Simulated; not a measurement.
Calculated with an electronic-structure code (gas phase, PBE0-D4/def2-TZVP geometries, no zero-point term in ΔE). CBS: MP2 limit from def2 TZ/QZ plus the TZ coupled-cluster correction, frozen cores. This one scheme is used for every species. DFT in def2-TZVPP. B3LYP here is the variant with VWN-RPA as its local correlation; programs differ in this. Each species was taken in one conformer, which may not be the lowest.

Reaction (cleavage of the Si–Si bond): `O[SiH2][Si](O)(Cl)Cl` + `OCF` → `O[SiH2]OCF` + `O[SiH](Cl)Cl`

Q: Is it downhill or uphill in electronic energy at CCSD(T)/CBS, and by how much? (An estimate is asked.)

A: the program gave: Downhill: ΔE = -114.6 kJ/mol.

Q: What do these levels give: ωB97X-V, PBE, PBE0, B3LYP, CCSD(T)/def2-TZVPP, MP2/def2-QZVPP? (An estimate is asked.)

A: the program gave: ωB97X-V -111.4, PBE -90.0, PBE0 -99.0, B3LYP -114.1, CCSD(T)/def2-TZVPP -116.5, MP2/def2-QZVPP -121.9 kJ/mol.

Largest T1 diagnostic among the species: 0.012.

In def2-TZVPP, CCSD(T) changes the Hartree–Fock value by +21.3 kJ/mol (the triples alone add +3.3 kJ/mol) and MP2 changes it by +15.5 kJ/mol. The D4 term adds +6.3 kJ/mol with B3LYP and +3.8 kJ/mol with PBE0; it sums over pairs of atoms, weighted by their polarisabilities, and B3LYP, whose exchange is more repulsive, gets the larger term. From PBE to PBE0 (25 % exact exchange), in def2-TZVPP and without D4, ΔE moves by −8.9 kJ/mol.

Wall times of runs on species here (6 to 10 atoms): PBE0-D4/def2-TZVPP single point (4 runs), 0.9 to 8.5 s each on 2 to 4 threads, plus one NVIDIA H100 GPU for one of the runs; CCSD(T)/def2-QZVPP single point, 1.9 min on one NVIDIA H100 GPU, with 2 threads. They ran on AMD EPYC 7R13 or Arm Neoverse N1 (where recorded). Some hosts and some GPUs were shared, and the program was a development build.
